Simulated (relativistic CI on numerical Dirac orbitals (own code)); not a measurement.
# Inner-shell lines of Tl⁴⁸⁺

Computed by Dirac-Coulomb-Breit CI, separate exchange-only KLI orbitals for each configuration, QED by a radiative potential, unscaled Slater integrals (own radial code, finite nucleus).

Configurations in the expansion (outside the closed core [Ar]): 3d10 4s2 4p3, 3d9 4s2 4p4, 3d9 4s2 4p3 4f, 3d9 4s2 4p3 5p, 3d9 4s 4p5, 3d10 4s 4p4. Levels of other configurations are missing.

The table holds the strongest lines. The upper levels have an inner-shell vacancy. Auger decay, open to those above the ionisation limit, is not computed, and radiative decays to configurations outside the model are missing too. Absolute energies can be off by a few tenths of a per cent, so close lines can change order. LS names give the leading component, which can be well under half, for lower levels too. Brackets number the levels in order of energy.

```tsv
E (eV)	Upper	Lower	A (s⁻¹)	gA (s⁻¹)
2606.53	3d9 4s2 4p3 4f 2D_3/2 [101]	3d10 4s2 4p3 2P°_3/2 [1]	2.45e+14	9.79e+14
2607.53	3d9 4s2 4p3 4f 2F_5/2 [102]	3d10 4s2 4p3 2P°_3/2 [1]	2.43e+14	1.46e+15
2608.52	3d9 4s2 4p3 4f 2D_5/2 [252]	3d10 4s2 4p3 4S°_3/2 [2]	2.03e+14	1.22e+15
2608.68	3d9 4s2 4p3 4f 2F_7/2 [259]	3d10 4s2 4p3 2D°_5/2 [3]	2.43e+14	1.95e+15
2609.38	3d9 4s2 4p3 4f 2P_1/2 [262]	3d10 4s2 4p3 2P°_1/2 [4]	2.52e+14	5.04e+14
2609.50	3d9 4s2 4p3 4f 2P_3/2 [260]	3d10 4s2 4p3 2D°_5/2 [3]	2.42e+14	9.67e+14
2609.69	3d9 4s2 4p3 4f 4P_1/2 [103]	3d10 4s2 4p3 2P°_3/2 [1]	2.46e+14	4.92e+14
2609.72	3d9 4s2 4p3 4f 2D_5/2 [255]	3d10 4s2 4p3 4S°_3/2 [2]	4.01e+13	2.40e+14
2609.80	3d9 4s2 4p3 4f 2D_5/2 [394]	3d10 4s2 4p3 2P°_3/2 [8]	2.56e+14	1.54e+15
2609.82	3d9 4s2 4p3 4f 2D_5/2 [261]	3d10 4s2 4p3 2D°_5/2 [3]	2.44e+14	1.46e+15
2609.86	3d9 4s2 4p3 4f 2D_3/2 [263]	3d10 4s2 4p3 2P°_1/2 [4]	2.31e+14	9.24e+14
2610.18	3d9 4s2 4p3 4f 4P_1/2 [257]	3d10 4s2 4p3 4S°_3/2 [2]	2.35e+14	4.69e+14
2610.30	3d9 4s2 4p3 4f 2D_3/2 [258]	3d10 4s2 4p3 4S°_3/2 [2]	2.27e+14	9.08e+14
2610.43	3d9 4s2 4p3 4f 4P_1/2 [395]	3d10 4s2 4p3 2P°_3/2 [8]	2.49e+14	4.99e+14
2612.62	3d9 4s2 4p3 4f 2D_3/2 [396]	3d10 4s2 4p3 2P°_3/2 [8]	2.52e+14	1.01e+15
2698.20	3d9 4s2 4p3 4f 2P_3/2 [350]	3d10 4s2 4p3 2P°_1/2 [4]	4.56e+13	1.82e+14
2701.75	3d9 4s2 4p3 4f 2P_3/2 [133]	3d10 4s2 4p3 2P°_3/2 [1]	5.54e+14	2.22e+15
2704.00	3d9 4s2 4p3 4f 2D_5/2 [135]	3d10 4s2 4p3 2P°_3/2 [1]	5.36e+14	3.22e+15
2704.08	3d9 4s2 4p3 4f 4P_1/2 [337]	3d10 4s2 4p3 4S°_3/2 [2]	5.29e+14	1.06e+15
2704.08	3d9 4s2 4p3 4f 2P_1/2 [136]	3d10 4s2 4p3 2P°_3/2 [1]	5.75e+14	1.15e+15
2704.72	3d9 4s2 4p3 4f 2F_7/2 [348]	3d10 4s2 4p3 2D°_5/2 [3]	4.64e+14	3.71e+15
2705.12	3d9 4s2 4p3 4f 2F_7/2 [349]	3d10 4s2 4p3 2D°_5/2 [3]	6.78e+13	5.42e+14
2705.33	3d9 4s2 4p3 4f 2D_3/2 [352]	3d10 4s2 4p3 2P°_1/2 [4]	5.06e+14	2.03e+15
2705.46	3d9 4s2 4p3 4f 4P_3/2 [339]	3d10 4s2 4p3 4S°_3/2 [2]	4.94e+14	1.98e+15
2705.81	3d9 4s2 4p3 4f 2F_5/2 [341]	3d10 4s2 4p3 4S°_3/2 [2]	1.88e+14	1.13e+15
2706.51	3d9 4s2 4p3 4f 2F_5/2 [342]	3d10 4s2 4p3 4S°_3/2 [2]	2.56e+14	1.53e+15
2706.62	3d9 4s2 4p3 4f 2P_3/2 [350]	3d10 4s2 4p3 2D°_5/2 [3]	5.15e+14	2.06e+15
2706.67	3d9 4s2 4p3 4f 2P_1/2 [425]	3d10 4s2 4p3 2P°_3/2 [8]	5.63e+14	1.13e+15
2706.96	3d9 4s2 4p3 4f 2D_5/2 [351]	3d10 4s2 4p3 2D°_5/2 [3]	5.15e+14	3.09e+15
2707.68	3d9 4s2 4p3 4f 2D_5/2 [426]	3d10 4s2 4p3 2P°_3/2 [8]	5.52e+14	3.31e+15
2708.23	3d9 4s2 4p3 4f 2D_5/2 [345]	3d10 4s2 4p3 4S°_3/2 [2]	2.68e+13	1.61e+14
2708.39	3d9 4s2 4p3 4f 2P_1/2 [353]	3d10 4s2 4p3 2P°_1/2 [4]	5.52e+14	1.10e+15
2709.56	3d9 4s2 4p3 4f 2P_3/2 [427]	3d10 4s2 4p3 2P°_3/2 [8]	5.45e+14	2.18e+15
2713.74	3d9 4s2 4p3 4f 2D_5/2 [351]	3d10 4s2 4p3 4S°_3/2 [2]	2.98e+13	1.79e+14
2713.74	3d9 4s2 4p3 4f 2D_3/2 [352]	3d10 4s2 4p3 2D°_5/2 [3]	4.22e+13	1.69e+14
```

Run time: the run behind this took 1 s (wall time) on one thread (processor not recorded).
